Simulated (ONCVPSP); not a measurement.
PBEsol ONCV dataset for Pm (Z = 61), scalar-relativistic all-electron reference.

* Element: promethium
* Generator: ONCVPSP 4.0.1
* Type: optimised norm-conserving Vanderbilt (ONCV)
* Functional: PBEsol
* Relativity: scalar-relativistic
* Frozen core: [Kr] 4d10
* Valence charge: 15
* Reference configuration: 4f4.5 5s2 5p6 5d0.5 6s2
* Partial waves: 5s+6s: rc 2.70 bohr, ncon 4, nbas 7, qcut 5.7 1/bohr, 2 projectors; 5p: rc 2.50 bohr, ncon 3, nbas 6, qcut 5.3 1/bohr, 2 projectors, debl 0.3 Ha; 5d: rc 3.80 bohr, ncon 4, nbas 9, qcut 3.8 1/bohr, 2 projectors, debl 0.6 Ha; 4f: rc 1.10 bohr, ncon 3, nbas 6, qcut 15.2 1/bohr, 3 projectors, debl 2.3 Ha
* Local potential: polynomial inside 0.70 bohr (lpopt 5, dvloc0 3 Ha)
* Core correction: Teter function, fcfact 5.75, rcfact 1.7

In the p channel the program set the typed energies aside and used -0.882, 0.250 Ha.

All-electron outer shells of the reference configuration (PBEsol, scalar-relativistic, ld1.x):

```csv
shell,level (eV),outermost node (bohr),outermost maximum (bohr)
4d,-125.76,0.29,0.60
5s,-43.55,0.70,1.29
5p,-24.01,0.75,1.46
4f,-4.70,–,0.63
6s,-3.78,1.72,3.63
5d,-2.34,0.85,2.12
```

Task: Does the generator finish with these settings?

Result: Yes, a potential is produced and its reference levels are reproduced.

Task: Estimate the cutoffs (Ha) at which the residual kinetic energy of the hardest occupied pseudo-wave falls to 1 and 0.1 mHa per electron.

Result: 96 Ha and 106 Ha.

Task: Does the potential have ghost states?

Result: Ghosts flagged at negative energy: s at -535.6 eV, p at -212.8 eV, d at -48.5 eV; no localised positive-energy state flagged. A true bound ghost makes a file unfit for plane-wave use.

Task: Which valence shell sets the plane-wave cutoff?

Result: 4f: 96 Ha for 1 mHa per electron, against 8 Ha for 5s.

Tests left out (the all-electron energies of this program are off by 10 to 40 meV for near-neutral 4f atoms).

The ONCVPSP run behind this took 9.1 s of wall time on one thread (processor not recorded).
